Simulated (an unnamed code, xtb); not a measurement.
Final energies of TiH4, multiplicity 1 in kcal/mol relative to the start "tetrahedral", each level at its own relaxed geometry (xtb for GFN2-xTB, else the unnamed code in def2-TZVP; correlated levels with the program's default frozen cores; the unnamed code runs restricted). From the square pyramidal start, HF reached a C4v saddle point (358i cm⁻¹) and was followed down its imaginary mode; the MP2 and CCSD(T) runs kept the start's C4v symmetry and were not displaced from it. A star marks a level that ends at another structure (bonds, symmetry or shape) than CCSD(T). A few starts can't show that the lowest structure is among them.

The structure taken as zero, at frozen-core CCSD(T)/def2-TZVP:

```xyz
5

Ti     0.0000     0.0000     0.0000
H      0.0000     0.0000     1.6979
H      1.6008     0.0000    -0.5660
H     -0.8004     1.3863    -0.5659
H     -0.8004    -1.3863    -0.5659
```
Charge 0, spin multiplicity 1.

| start | ends at CCSD(T) as | GFN2-xTB | HF | MP2 | CCSD(T) |
|---|---|---|---|---|---|
| square pyramidal with the centre at the apex | same bonds, square pyramidal with the centre at the apex (C4v); against the zero: sorted bond angles differing by up to 32° | 0.0* | 0.0* | 23.0 | ___ |
| tetrahedral | same bonds, tetrahedral (Td) | 0.0 | 0.0 | 0.0 | 0.0 |

### Question
Estimate the withheld CCSD(T) energies.

### Answer

- square pyramidal with the centre at the apex, CCSD(T): 24.7

* square pyramidal with the centre at the apex, GFN2-xTB: same bonds, tetrahedral (Td); against CCSD(T): H–Ti 1.73 against 1.69 Å; sorted bond angles differing by up to 32°.
* square pyramidal with the centre at the apex, HF: same bonds, tetrahedral (Td); against CCSD(T): sorted bond angles differing by up to 32°.

Frozen core orbitals: 5, fewer than the noble-gas cores hold.
